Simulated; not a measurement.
Hs, configuration [Rn] 5f14 6d6 7s2 (the NIST ground configuration).

Calculated with a radial shooting solver on a logarithmic mesh with Libxc functionals: Dirac Kohn-Sham, Slater X-alpha with alpha = 0.667, spin-unpolarised, spherical densities, finite nucleus; open shells fill j = l - 1/2 first; Fermi nuclear charge, rms radius 5.97 fm (estimated from 0.836 A^(1/3) + 0.57 fm).

Energy parts (eV):
total: -1165443.77
kinetic: 1599635.19
electron-nucleus: -3169461.05
Hartree: 421265.10
exchange: -16883.00

Orbitals (lengths in bohr, moments of r in powers of bohr; r(90%) holds 90 % of the orbital's charge):
\begin{tabular}{lrrrrr}
orbital & occ. & eigenvalue (eV) & r(90%) & <r^4> & small-component weight \\ \hline
1s1/2 & 2 & -173347.2 & 0.0199 & 7.890e-08 & 1.87e-01 \\
2s1/2 & 2 & -34596.32 & 0.0695 & 9.712e-06 & 4.58e-02 \\
2p1/2 & 2 & -33657.38 & 0.0590 & 5.163e-06 & 4.64e-02 \\
2p3/2 & 4 & -24835.07 & 0.0759 & 0.00001386 & 3.59e-02 \\
3s1/2 & 2 & -9164.125 & 0.169 & 0.0003478 & 1.60e-02 \\
3p1/2 & 2 & -8708.416 & 0.161 & 0.0002828 & 1.61e-02 \\
3p3/2 & 4 & -6593.711 & 0.193 & 0.0005765 & 1.30e-02 \\
3d3/2 & 4 & -5874.665 & 0.171 & 0.0003496 & 1.29e-02 \\
3d5/2 & 6 & -5496.500 & 0.179 & 0.0004210 & 1.22e-02 \\
4s1/2 & 2 & -2553.404 & 0.351 & 0.006599 & 6.18e-03 \\
4p1/2 & 2 & -2333.291 & 0.349 & 0.006406 & 6.11e-03 \\
4p3/2 & 4 & -1739.714 & 0.407 & 0.01189 & 4.90e-03 \\
4d3/2 & 4 & -1394.347 & 0.405 & 0.01143 & 4.68e-03 \\
4d5/2 & 6 & -1294.796 & 0.421 & 0.01332 & 4.43e-03 \\
4f5/2 & 6 & -840.0616 & 0.405 & 0.01130 & 4.08e-03 \\
4f7/2 & 8 & -811.2324 & 0.413 & 0.01214 & 3.97e-03 \\
5s1/2 & 2 & -631.1230 & 0.687 & 0.09894 & 2.29e-03 \\
5p1/2 & 2 & -534.8538 & 0.707 & 0.1097 & 2.18e-03 \\
5p3/2 & 4 & -369.4276 & 0.826 & 0.2054 & 1.70e-03 \\
5d3/2 & 4 & -228.7672 & 0.900 & 0.2858 & 1.46e-03 \\
5d5/2 & 6 & -204.9128 & 0.939 & 0.3387 & 1.36e-03 \\
6s1/2 & 2 & -102.0586 & 1.45 & 1.982 & 6.22e-04 \\
6p1/2 & 2 & -69.6983 & 1.59 & 2.828 & 5.30e-04 \\
5f5/2 & 6 & -42.7810 & 1.22 & 0.9846 & 9.11e-04 \\
6p3/2 & 4 & -39.2523 & 1.97 & 6.648 & 3.53e-04 \\
5f7/2 & 8 & -38.2900 & 1.25 & 1.108 & 8.71e-04 \\
7s1/2 & 2 & -6.6920 & 4.20 & 135.7 & 7.66e-05 \\
6d3/2 & 4 & -5.0946 & 3.15 & 46.61 & 1.63e-04 \\
6d5/2 & 2 & -3.2353 & 3.56 & 78.73 & 1.33e-04 \\
\end{tabular}

The highest occupied level is 6d5/2 at -3.235 eV. The electron density at the nucleus is 2.448e+07 e/bohr^3. For comparison, the ionisation energy in NIST's Atomic Spectra Database is 7.6 eV (semi-empirical). In exact Kohn-Sham theory the highest level is minus the ionisation energy, but local and semilocal functionals leave it too shallow, through self-interaction and a potential that decays too fast; potentials with the right tail come closer.

Beside tabulated values, note that spin-unpolarised runs miss the spin-polarisation part of the exchange energy of open shells.

Run time: the calculation behind this took 0.16 s of wall time on one thread (processor not recorded).
